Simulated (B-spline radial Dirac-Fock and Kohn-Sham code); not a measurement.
## What relativity does to the binding energies of Fm¹⁵⁺

System: fermium as Fm¹⁵⁺, [Xe] 4f14 5d10 5f5 6s2.

Both columns are ΔSCF binding energies of the configuration average from a radial atomic solver: non-relativistic Hartree-Fock with a point nucleus, and Dirac-Fock with a finite nucleus and the Coulomb interaction alone, averaged over the two j levels with weights 2j+1.

| shell | Hartree-Fock (eV) | Dirac-Fock (eV) | shift (eV) | shift (%) |
| --- | --- | --- | --- | --- |
| 1s | 120410.5 | 143220.6 | +22810.12 | +18.94 |
| 2s | 21636.5 | 28038.8 | +6402.26 | +29.59 |
| 2p | 20974.1 | 23201.3 | +2227.22 | +10.62 |
| 3s | 5884.7 | 7556.4 | +1671.61 | +28.41 |
| 3p | 5555.8 | 6202.4 | +646.61 | +11.64 |
| 3d | 4947.9 | 4917.6 | -30.32 | -0.61 |
| 4s | 1799.8 | 2273.2 | +473.36 | +26.30 |
| 4p | 1642.0 | 1819.7 | +177.62 | +10.82 |
| 4d | 1349.4 | 1338.4 | -10.96 | -0.81 |
| 4f | 939.4 | 886.2 | -53.14 | -5.66 |
| 5s | 627.7 | 756.1 | +128.40 | +20.46 |
| 5p | 559.4 | 603.7 | +44.36 | +7.93 |
| 5d | 436.6 | 431.3 | -5.24 | -1.20 |
| 5f | 291.1 | 279.3 | -11.77 | -4.04 |
| 6s | 273.4 | 312.1 | +38.63 | +14.13 |

Relativity binds 1s, 2s, 2p, 3s, 3p, 4s, 4p, 5s, 5p, 6s more strongly, among those listed most of all 2s in relative terms, and 3d, 4d, 4f, 5d, 5f more weakly, because the contracted s and p shells screen the nucleus better.

Values without a named source are computed, but for edge energies of neutral atoms, which are taken from tables.
